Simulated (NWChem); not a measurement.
```tsv
	SMILES	formula	geometry optimised at
A	[GaH]([CH3])[F]	CH4FGa	PBE0/def2-SVP
B	C=C(F)B(N)F	C2H4BF2N	PBE-D3(BJ)/def2-SVP
C	[PH2][In]([PH2])[PH2]	InP3H6	PBE0/def2-SVP
D	N1CC(C1)=C	C4H7N	B3LYP/6-31G* (spherical d)
```

Task: Rank by dipole moment, lowest first, as NWChem gives it at PBE0/def2-SVP; def2 core potentials past Kr. Flexible species stand in one conformer each, which need not be the lowest.

Result: C (0.74 D), D (1.34 D), A (2.59 D), B (3.71 D)
